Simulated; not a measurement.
The numbers below are computed, except where a source is named.
Problem. Coulomb parameter of the 4f shell of the samarium ion Sm2+ in the model configuration [Xe] 4f4 6p2, as a second difference U = [E(n + 0.5) + E(n - 0.5) - 2 E(n)] / (0.5)^2 with all orbitals relaxed. "Bare": the charge of the atom changes with n. "Screened": the 6p shell takes up the change at fixed total charge, which measures U(4f,4f) + U(6p,6p) - 2 U(4f,6p). Code: a radial shooting solver on a logarithmic mesh with Libxc functionals. Model: Dirac Kohn-Sham, PBEsol, spin-unpolarised, spherical densities, point nucleus; open shells are shared between the two j in proportion to 2j + 1. Estimate both.

Solution. U(bare) = 18.549 eV, U(screened by 6p) = 9.670 eV.

Timing: 5 timed runs behind this took 0.16 s of wall time each, on one thread (processor not recorded).
